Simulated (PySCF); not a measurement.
(E)-2-chloro-1,3,3-trifluoroprop-1-ene (C3H2ClF3), SMILES FC(/C(=C\F)Cl)F. Atoms are numbered in the order given.

```xyz
9

F      0.8781    -2.1214     0.3899
C      1.2293    -0.8447     0.3313
C      0.3983     0.1367    -0.0378
Cl     0.9865     1.7764    -0.0548
C     -1.0485     0.0098    -0.4425
F     -1.3922    -1.2836    -0.6286
F     -1.8496     0.5249     0.5267
H      2.2707    -0.6597     0.6092
H     -1.2421     0.5695    -1.3752
```
Charge 0, spin multiplicity 1.

The structure is a stationary point at B3LYP-D3(BJ)/def2-SVP. One conformer was computed; it need not be the lowest.

All values below come from B3LYP/def2-TZVP run with PySCF.

ESP charges are fitted to the potential on shells at 1.4 to 2.0 van der Waals radii. Atomic charges (e):

```json
[
 {"atom": "F1", "meta-Löwdin": "-0.23", "IAO": "-0.24", "ESP fit": "-0.12", "Löwdin": "0.21"},
 {"atom": "C2", "meta-Löwdin": "0.19", "IAO": "0.17", "ESP fit": "0.15", "Löwdin": "-0.27"},
 {"atom": "C3", "meta-Löwdin": "-0.08", "IAO": "-0.11", "ESP fit": "-0.21", "Löwdin": "-0.46"},
 {"atom": "Cl4", "meta-Löwdin": "-0.03", "IAO": "0.00", "ESP fit": "-0.05", "Löwdin": "0.41"},
 {"atom": "C5", "meta-Löwdin": "0.46", "IAO": "0.46", "ESP fit": "0.45", "Löwdin": "-0.47"},
 {"atom": "F6", "meta-Löwdin": "-0.28", "IAO": "-0.29", "ESP fit": "-0.20", "Löwdin": "0.17"},
 {"atom": "F7", "meta-Löwdin": "-0.29", "IAO": "-0.30", "ESP fit": "-0.21", "Löwdin": "0.15"},
 {"atom": "H8", "meta-Löwdin": "0.14", "IAO": "0.17", "ESP fit": "0.12", "Löwdin": "0.14"},
 {"atom": "H9", "meta-Löwdin": "0.12", "IAO": "0.15", "ESP fit": "0.06", "Löwdin": "0.13"}
]
```

Question: Give the Mayer and Wiberg (Löwdin basis) orders of the bonds. (An estimate is asked for; the answer gives what the named calculation found.)

Answer: 
```csv
bond,Mayer,Wiberg
F1–C2,1.10,1.80
C2–C3,1.77,1.99
C3–Cl4,1.03,1.63
C3–C5,0.93,1.17
C5–F6,1.09,1.74
C5–F7,1.07,1.72
C2–H8,0.99,0.86
C5–H9,0.98,0.86
```
